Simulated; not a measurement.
Consider the isomerisation: `[SiH3]/N=C/Cl` → `Cl[SiH]1CN1`.

Program: an electronic-structure code. Geometries: PBE0-D4/def2-TZVP. ΔE: electronic, gas phase. CCSD(T)/CBS adds triple-zeta CCSD(T) − MP2 to the extrapolated MP2 energy (def2 sets, frozen cores). Functionals use def2-TZVPP. B3LYP here is the variant with VWN-RPA as its local correlation; programs differ in this. HSE06 is defined as in plane-wave codes.

`[SiH3]/N=C/Cl`:

Z-matrix (Å, degrees):
```
Si
N 1 1.740
H 1 1.492 2 111.9
H 1 1.482 2 107.7 3 120.7
H 1 1.482 2 107.6 3 -120.7
C 2 1.238 1 125.6 3 -0.1
Cl 6 1.747 2 122.3 1 -180.0
H 6 1.094 2 128.1 1 0.0
```

`Cl[SiH]1CN1`:

```xyz
8

Cl   -2.349    0.820   -0.568
Si   -0.574    0.605    0.424
C     0.416   -0.888    0.107
N     0.890    0.447   -0.406
H    -0.621    1.428    1.643
H     1.091   -1.363    0.815
H     0.017   -1.583   -0.633
H     1.129    0.534   -1.381
```

```
             level  ΔE (kJ/mol)  difference from CCSD(T)/CBS
       LDA (SPW92)        -88.7                        -12.3
         revPBE-D4        -64.8                         11.6
           BLYP-D4        -45.9                         30.5
         r2SCAN-D4        -75.4                          1.0
            B97M-V        -76.7                         -0.3
           PBE0-D4        -82.4                         -6.0
          B3LYP-D4        -58.0                         18.4
        r2SCAN0-D4        -84.2                         -7.8
          HSE06-D4        -82.3                         -5.9
          BHLYP-D4        -66.5                          9.9
      CAM-B3LYP-D4        -66.3                         10.1
           ωB97X-V        -76.8                         -0.4
           ωB97M-V        -79.0                         -2.6
          PBE-QIDH        -86.3                         -9.9
               PBE        -70.6                          5.8
            revPBE        -64.0                         12.4
              BLYP        -44.1                         32.3
            r2SCAN        -75.3                          1.1
              PBE0        -81.7                         -5.3
             B3LYP        -56.5                         19.9
           r2SCANh        -79.1                         -2.7
           r2SCAN0        -84.2                         -7.8
             HSE06        -81.6                         -5.2
             BHLYP        -64.7                         11.7
         CAM-B3LYP        -65.6                         10.8
           LC-ωPBE        -93.1                        -16.7
RPA@PBE/def2-TZVPP        -57.7                         18.7
       HF/def2-SVP        -43.5                         32.9
      MP2/def2-SVP        -55.1                         21.3
  CCSD(T)/def2-SVP        -45.4                         31.0
     HF/def2-TZVPP        -48.8                         27.6
    MP2/def2-TZVPP        -78.4                         -2.0
SCS-MP2/def2-TZVPP        -66.4                         10.0
   CCSD/def2-TZVPP        -69.9                          6.5
CCSD(T)/def2-TZVPP        -68.0                          8.4
     HF/def2-QZVPP        -49.5                         26.9
    MP2/def2-QZVPP        -83.5                         -7.1
SCS-MP2/def2-QZVPP        -71.6                          4.8
     MP2/CBS(def2)        -86.9                        -10.5
    CCSD/CBS(def2)        -78.4                         -2.0
       CCSD(T)/CBS        -76.4                            0
```

Largest T1 diagnostic among the species: 0.013.

Leaving LDA and LC-ωPBE aside and taking each functional with its dispersion term where it has one, the values spread over 40.5 kJ/mol, from PBE-QIDH to BLYP-D4. LDA lies −18.1 kJ/mol from PBE without D4. From r2SCAN to r2SCAN0 (25 % exact exchange), in def2-TZVPP and without D4, ΔE moves by −8.8 kJ/mol.

CCSD(T)/CBS has its own doubt, a few kJ/mol and more with outer-core shells, so smaller differences from it don't rank the levels.

Wall times of runs on species here (8 atoms): BLYP-D4/def2-TZVPP single point (2 runs), 1.9 to 2.7 s each; PBE-D4/def2-TZVPP single point (2 runs), 2.3 to 3.1 s each; CAM-B3LYP-D4/def2-TZVPP single point (2 runs), 3.1 to 4.3 s each; r2SCAN0-D4/def2-TZVPP single point (2 runs), 4.8 to 5.5 s each; MP2/def2-QZVPP single point (2 runs), 16 to 21 s each; PBE0-D4/def2-TZVP vibrational analysis (2 runs), 90 s to 2.3 min each. They ran on 2 threads of Arm Neoverse V2 or Intel Xeon Platinum 8259CL. The hosts were shared, and the program was a development build.
